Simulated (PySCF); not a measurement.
# PaBe: frontier orbitals

PW91 at R = 2.603 Å; PySCF, spin-free X2C with a Gaussian nucleus, basis sets Pa ANO-RCC-VDZP, Be ANO-RCC-VDZP. State: sextet, about 1.9 electrons in the 5f shell (Mulliken), real f orbitals that mix terms. Only the outer orbitals are listed, counted within each symmetry.

| spin | orbital | occ. | ε (eV) | on Pa (%) | main shells (%) |
| --- | --- | --- | --- | --- | --- |
| α | 17σ | 1 | -5.96 | 37 | 62 Be s, 27 Pa s, 8 Pa d |
| α | 18σ | 1 | -3.71 | 78 | 58 Pa s, 14 Be s, 12 Pa d |
| α | 10π | 1 | -3.43 | 67 | 54 Pa d, 32 Be p, 13 Pa f |
| α | 10π | 1 | -3.33 | 65 | 55 Pa d, 34 Be p, 10 Pa f |
| α | 5δ | 1 | -2.83 | 100 | 66 Pa f, 34 Pa d |
| α | 2φ | 1 | -2.65 | 100 | 96 Pa f |
| α | 19σ | 0 | -2.74 | 62 | 36 Pa d, 33 Be p, 19 Pa f |
| α | 11π | 0 | -2.60 | 100 | 84 Pa f, 16 Pa d |
| α | 20σ | 0 | -2.55 | 97 | 75 Pa f, 21 Pa d |
| β | 9π | 1 | -20.85 | 100 | 100 Pa p |
| β | 17σ | 1 | -4.88 | 35 | 62 Be s, 23 Pa s, 11 Pa d |
| β | 18σ | 0 | -2.50 | 82 | 62 Pa s, 11 Be s, 11 Pa d |
| β | 10π | 0 | -1.99 | 62 | 36 Be p, 36 Pa d, 26 Pa f |
| β | 19σ | 0 | -1.95 | 61 | 32 Be p, 28 Pa f, 22 Pa d |

Question: Which are the highest filled and the lowest empty level, where do they sit, and how wide is the gap?

Answer: Highest filled α 2φ at -2.65 eV (in %: 96 Pa f); lowest empty α 19σ at -2.74 eV (in %: 36 Pa d, 33 Be p, 19 Pa f); the gap at PW91 is -0.09 eV.

```json
{
 "bond order (Mayer)": "1.91",
 "⟨S²⟩": "8.758",
 "charge on Pa (Mulliken, basis-dependent)": "0.23",
 "charge on Pa (Löwdin, basis-dependent)": "0.31",
 "dipole moment (positive dipole means Pa(−)Be(+))": "-2.51 D"
}
```

These are scalar-relativistic numbers at best; spin–orbit coupling would shift them, the dissociation energy most. Counting both spins, an empty level lies below a filled one in this solution, because spin and occupation are held. The state is the lowest single determinant that the PBE0 search found; with open d or f shells the true ground state can be another one.
